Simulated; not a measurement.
Geometry (Å), basis cc-pVQZ:
```xyz
6

O      1.11506    -0.63151     0.04225
C     -0.00425     0.10072    -0.00984
O     -0.05472     1.29645    -0.12668
O     -1.05808    -0.71860     0.08967
H      1.85529    -0.01328    -0.03186
H     -1.84790    -0.16168     0.04895
```

Output of a run of the program:

```
Functional definition: PBE
integrals: 0.83 GiB planned
1721 factors; integrals over basis functions are off by at most 1.3e-3 eV
mean field: 1.77 GiB planned
mean field evaluation 1: about -7198.7428 eV, gradient 7.6e1 eV
mean field evaluation 2: about -7198.7408 eV, gradient 7.6e1 eV
mean field evaluation 4: about -7206.5009 eV, gradient 2.2e1 eV
mean field evaluation 8: about -7207.3710 eV, gradient 6.1e-1 eV
mean field evaluation 16: about -7207.3711 eV, gradient 5.3e-5 eV
mean field -7207.37113678 eV, -264.8660039450 hartree, gradient 3.9e-6 eV, S^2 0.000000; 0 other end points of the search recorded, 0 dependent functions left out
4 core orbitals not correlated
reference -7176.42038743 eV, -263.7285848857 hartree; 12, 12 occupied and 264, 264 virtual orbitals, 1721 factors
Total energy: -7214.92866286 eV, -265.1437379059 hartree
```

### Question
Write an input that produces this run.

### Answer
One answer among several that fit: 
Input:
```yaml
crystal:
  periodic: [false, false, false]
  atoms:
    - {symbol: O, position_ang: [1.11506267, -0.63151409, 0.04224857]}
    - {symbol: C, position_ang: [-0.00425118, 0.10072162, -0.00984151]}
    - {symbol: O, position_ang: [-0.05471930, 1.29644549, -0.12667575]}
    - {symbol: O, position_ang: [-1.05807806, -0.71860254, 0.08967140]}
    - {symbol: H, position_ang: [1.85528918, -0.01327768, -0.03185832]}
    - {symbol: H, position_ang: [-1.84790459, -0.16168288, 0.04895372]}
basis:
  gaussian:
    orbitals: cc-pVQZ
hamiltonian:
  xc: pbe
magnetization: {spin_polarized: false}
correlation: {method: rpa, electrons: outside_noble_gas}
```
